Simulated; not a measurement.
All-electron atom: the curium ion Cm9+ in [Hg] 5f5 7p2 (not the ground configuration).

Calculated with a radial shooting solver on a logarithmic mesh with Libxc functionals: scalar-relativistic Kohn-Sham, r2SCAN, spin-polarised, spherical densities, finite nucleus; open shells are filled with parallel spins first (spin-orbit coupling, left out, can overturn this in heavy ions); meta-GGA in the generalised Kohn-Sham scheme; Fermi nuclear charge, rms radius 5.8153 fm.

Energy parts (eV):
| part | energy |
|---|---|
| total | -848396.11 |
| kinetic | 1015416.30 |
| electron-nucleus | -2151205.88 |
| Hartree | 301133.56 |
| exchange-correlation | -13740.09 |

Orbitals (lengths in bohr, moments of r in powers of bohr; <r^-3> diverges for s and p1/2; r(90%) holds 90 % of the orbital's charge):
| orbital | occ. | eigenvalue (eV) | <r^4> | r(90%) | <r^-3> |
|---|---|---|---|---|---|
| 1s up | 1 | -128987.9 | 1.558e-07 | 0.0238 | - |
| 1s down | 1 | -128987.8 | 1.558e-07 | 0.0238 | - |
| 2s up | 1 | -24676.67 | 0.00002087 | 0.0841 | - |
| 2s down | 1 | -24676.66 | 0.00002087 | 0.0841 | - |
| 2p up | 3 | -20216.31 | 0.00001987 | 0.0830 | 57080 |
| 2p down | 3 | -20216.27 | 0.00001987 | 0.0830 | 57080 |
| 3s up | 1 | -6441.223 | 0.0007329 | 0.204 | - |
| 3s down | 1 | -6440.048 | 0.0007327 | 0.204 | - |
| 3p up | 3 | -5211.506 | 0.0009044 | 0.215 | 14110 |
| 3p down | 3 | -5210.267 | 0.0009042 | 0.215 | 14110 |
| 3d up | 5 | -4208.891 | 0.0007040 | 0.203 | 1501 |
| 3d down | 5 | -4207.940 | 0.0007037 | 0.203 | 1501 |
| 4s up | 1 | -1798.379 | 0.01444 | 0.427 | - |
| 4s down | 1 | -1797.798 | 0.01445 | 0.427 | - |
| 4p up | 3 | -1395.843 | 0.02044 | 0.466 | 3800 |
| 4p down | 3 | -1395.456 | 0.02044 | 0.466 | 3796 |
| 4d up | 5 | -1012.394 | 0.02540 | 0.494 | 372.4 |
| 4d down | 5 | -1011.907 | 0.02537 | 0.494 | 372.0 |
| 4f up | 7 | -615.8822 | 0.02733 | 0.504 | 84.60 |
| 4f down | 7 | -614.8752 | 0.02721 | 0.504 | 84.56 |
| 5s up | 1 | -519.5994 | 0.2481 | 0.866 | - |
| 5s down | 1 | -516.3126 | 0.2449 | 0.863 | - |
| 5p up | 3 | -392.9359 | 0.4033 | 0.979 | 935.1 |
| 5p down | 3 | -388.5151 | 0.3979 | 0.976 | 948.7 |
| 5d up | 5 | -263.2852 | 0.7332 | 1.14 | 78.41 |
| 5d down | 5 | -257.9058 | 0.7272 | 1.14 | 79.69 |
| 5f up | 5 | -139.9866 | 2.179 | 1.51 | 11.67 |
| 5f down | 0 | -133.9413 | 2.207 | 1.52 | 11.80 |
| 6s up | 1 | -184.1598 | 3.853 | 1.71 | - |
| 6s down | 1 | -179.0678 | 3.974 | 1.73 | - |
| 6p up | 0 | -145.1258 | 6.941 | 1.99 | 235.9 |
| 6p down | 0 | -140.6639 | 6.929 | 1.99 | 229.9 |
| 7s up | 0 | -92.1194 | 43.74 | 3.13 | - |
| 7s down | 0 | -83.4306 | 38.19 | 3.03 | - |
| 7p up | 2 | -78.1071 | 67.03 | 3.48 | 81.59 |

The highest occupied level is 7p up at -78.107 eV. The configuration is held as typed, so some empty levels lie below it. Summed over all electrons, <r^2> = 38.99 bohr^2, which gives a Langevin (diamagnetic) susceptibility term of -30.9 x 10^-6 cm^3/mol. The electron density at the nucleus is 9.648e+06 e/bohr^3 (large components only). Spin moment in Bohr magnetons: 7. The spin density at the nucleus is -52.1 e/bohr^3 (1s -2.6, 2s -0.7, 3s -34.4, 4s 47.7, 5s -130.4, 6s 68.3). The density falls to 0.001 e/bohr^3 at r = 3.89 bohr.

Cost: the run behind this needed 0.3 s (wall time) on one thread (processor not recorded).
